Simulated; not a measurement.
Reactions of ClGaH4O2Si, SMILES `[OH][Ga]([Cl])[O][SiH3]`.

Computed with an electronic-structure code on PBE0-D4/def2-TZVP structures; ΔE is electronic, products minus reactants. CCSD(T)/CBS is the MP2 limit (def2-TZVPP, def2-QZVPP) plus CCSD(T) − MP2 in def2-TZVPP, frozen cores. Elements past krypton have def2 core potentials. For Ga, In, Mg, Sn, Ti outer-core shells are correlated without core-valence functions, which leaves a few kJ/mol of doubt a bond. Scalar relativity is left out up to krypton. One conformer a species, not always the lowest.

**Question.** Order these by ΔE at CCSD(T)/CBS, lowest first. (An estimate is asked.)
A. `[OH][Ga]([Cl])[O][SiH3]` + `C=C(F)S` → `F/C(S)=C\[SiH3]` + `[OH][Ga]([OH])[Cl]`
B. `[OH][Ga]([Cl])[O][SiH3]` + `CN(C)B(F)F` → `C[N](C)[Ga]([OH])[Cl]` + `FB(F)O[SiH3]`
C. `[OH][Ga]([Cl])[O][SiH3]` + `C[O][Mg][OH]` → `C[O][Ga]([OH])[Cl]` + `[OH][Mg][O][SiH3]`
D. `[OH][Ga]([Cl])[O][SiH3]` + `FB(S)S` → `[OH][Ga]([F])[Cl]` + `[SiH3]OB(S)S`
E. `[OH][Ga]([Cl])[O][SiH3]` + `[OH][In]([OH])[SH]` → `[OH][Ga]([SH])[Cl]` + `[OH][In]([OH])[O][SiH3]`
F. `[OH][Ga]([Cl])[O][SiH3]` + `[Cl][Ti]([Cl])([Cl])[Cl]` → `[SiH3][O][Ga]([Cl])[Cl]` + `[OH][Ti]([Cl])([Cl])[Cl]`
G. `[OH][Ga]([Cl])[O][SiH3]` + `F[SiH](F)Cl` → `[OH][GaH][Cl]` + `F[Si](F)(Cl)O[SiH3]`
H. `[OH][Ga]([Cl])[O][SiH3]` + `C[O][SnH2][NH2]` → `[NH2][Ga]([Cl])[O][SiH3]` + `C[O][SnH2][OH]`

**Answer.** G (-70.4 kJ/mol), F (-33.9 kJ/mol), C (-24.3 kJ/mol), H (-12.3 kJ/mol), D (0.0 kJ/mol), B (+14.1 kJ/mol), E (+26.4 kJ/mol), A (+87.3 kJ/mol).

Largest T1 diagnostic: 0.025, for `[Cl][Ti]([Cl])([Cl])[Cl]`.

Wall times of runs on species here (5 to 13 atoms): PBE0-D4/def2-TZVPP single point (25 runs), 1.6 to 10 s each on 2 to 4 threads, plus one NVIDIA H100 GPU for one of the runs; PBE0-D4/def2-TZVP vibrational analysis (19 runs), 43 s to 3.2 min each on 2 to 4 threads, plus one NVIDIA H100 GPU for one of the runs. They ran on various AMD EPYC, Arm Neoverse and Intel Xeon processors (where recorded). Some hosts and some GPUs were shared, and the program was a development build.
